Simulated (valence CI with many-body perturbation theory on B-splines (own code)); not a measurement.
The numbers below are computed, except where a source is named.
## Cn⁸⁰⁺: what the settings do

Method: relativistic CI+MBPT: four valence electrons over a frozen Dirac-Fock core [Ar] 3d10, a basis of 6 s, 6 p, 5 d, 3 f, 1 g functions for each j, with the one-electron correlation potential Σ1 (screened to all orders), the two-electron term Σ2, the three-electron term Σ3, Breit, model QED; selected single and double excitations, second order for the rest, scaled by the run's own slope (own B-spline code, finite nucleus).

The last digits are not significant, and no measured levels were compared; by estimate large intervals hold to a few tenths of a per cent, small ones and those within an open d or f shell to about a per cent. The start configuration was taken from a lighter ion of the sequence.

The reference run has the lowest level (4s^2 4p1/2^2) J=0 and an ionisation energy of 7649.99 eV. Its largest variational space holds 9997 state functions.

Levels are named by their leading jj configuration (3d3/2^4 stands for four electrons in 3d with j = 3/2), which in mixed levels can hold well under half, so a name can repeat and another be missing.

Changed runs:
A. box radius (bohr) 1.4149 → 1.04
B. averaging of valence orbitals over low configurations on → off; Breit term on → off
C. highest l in the core sums 6 → 3
D. scale of Σ1 1 → 2 (bad on purpose)

Excitation energies of the reference run in cm⁻¹, and shifts in cm⁻¹:

```tsv
Level	Reference	A	B	C	D
(4s^2 4p1/2 4p3/2) J=1	7642210	+0.7	+84245	+1553	+7374
(4s^2 4p1/2 4p3/2) J=2	7697430	+0.5	+86035	+1752	+7365
(4s 4p1/2^2 4p3/2) J=2	9338900	+1.3	+33858	+1227	+4770
(4s 4p1/2^2 4p3/2) J=1	9534830	+1.4	+34896	+1205	+4706
(4s^2 4p1/2 4d3/2) J=2	10019400	+2.6	+87793	+821	+3325
(4s^2 4p1/2 4d3/2) J=1	10305100	+2.5	+84279	+737	+3457
(4s^2 4p1/2 4d5/2) J=2	11541800	+2.9	+105994	+1663	+5811
(4s^2 4p1/2 4d5/2) J=3	11562700	+2.9	+109086	+1763	+5818
(4s 4p1/2^2 4d3/2) J=1	11734800	+3.5	+32447	+459	+731
(4s 4p1/2^2 4d3/2) J=2	11797000	+3.5	+34523	+699	+748
(4s 4p1/2^2 4d5/2) J=3	13220300	+3.7	+56856	+1526	+3254
(4s 4p1/2^2 4d5/2) J=2	13337100	+3.7	+54201	+1746	+3228
Ionisation energy (eV)	7649.99	+0.00062	+17.71	+0.79	+2.74
```

Timing: 5 timed runs behind this took 31 to 41 s of wall time each (median 39 s), on one thread of Arm Neoverse N1. The hosts were shared with other jobs.
